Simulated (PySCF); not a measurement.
# NMR data sheet: C$_{6}$H$_{11}$OPSi

- Formula: C6H11OPSi
- SMILES: C[Si](C)(C)c1occp1
- Point group of the computed structure: C1
- Carbon signals: 4
- Proton signals: 3

Bonds (- single, = double, # triple, : aromatic): C1-Si2, Si2-C3, Si2-C4, Si2-C5, C5:O6, O6:C7, C7:C8, C8:P9, P9:C5. C1 carries H10, H11, H12; C3 carries H13, H14, H15; C4 carries H16, H17, H18; C7 carries H19; C8 carries H20.

All values are calculated (PySCF 2.14.0 with density-fitted response routines): PBE0/pcSseg-1 with gauge-including orbitals, geometry: GFN2-xTB. Rapidly exchanging positions averaged, relativity neglected, isolated molecule, a single conformation.

Scale: TMS for 1H and 13C and 29Si; 31P vs H3PO4; 17O against H2O (reference shieldings calculated alike).

```tsv
carbon	δC, type	δH (multiplicity)	HMBC from (2–3 bonds)	span of the C tensor (ppm)
C1/C3/C4	1.0, CH3	0.34 (s)	H10/H11/H12/H13/H14/H15/H16/H17/H18	12
C5	215.2, C	–	H19, H20, H10/H11/H12/H13/H14/H15/H16/H17/H18	296
C7	158.3, CH	8.45 (m)	H20	164
C8	133.1, CH	7.51 (m)	H19	219
```

Other nuclei:
```csv
atoms,nucleus,environment,δ (ppm),σ (ppm)
P9,31P,"phosphorus bonded to 2 C, in a 5-membered ring",173.7,144.7
Si2,29Si,silicon bonded to 4 C,-6.8,356.0
O6,17O,aromatic ring oxygen,374.6,-38.5
```

δC 215.2: substituted aromatic carbon next to the ring oxygen. δC 158.3: aromatic CH next to the ring oxygen. δC 133.1: aromatic CH; the aromatic region. δC 1.0: methyl carbon bonded to Si; an electropositive neighbour leaves it electron-rich and shielded. δH 7.51: hydrogen on an aromatic CH; aromatic region.

Splittings by 31P in the carbon and heteronuclear signals aren't shown, as no couplings were computed. Shifts are as computed. Against solution values, carbons near 30 ppm lie about +3 ppm off and those near 130 ppm about +5 ppm. Of 1211 compounds with measured shifts, 218 miss one by over three times the rms of a fit or turn the order of signals round; such compounds aren't used in these exercises. Unscaled 17O shifts of doubly bonded oxygen tend to come out too high, by tens of ppm or more. Experimental scales use liquid or dissolved standards, which lie at an offset from isolated H2O (liquid H2O: subtract about 36 ppm) and H3PO4. No couplings were computed; multiplicities are counted from neighbouring protons, with m where these are inequivalent, close in shift, in a saturated or five-membered ring or joined by F or P, and br s for small geminal =CH2 splittings.

The PBE0/pcSseg-1 NMR shielding run behind this (20 atoms in its input) took 2.2 min on one thread (processor not recorded).
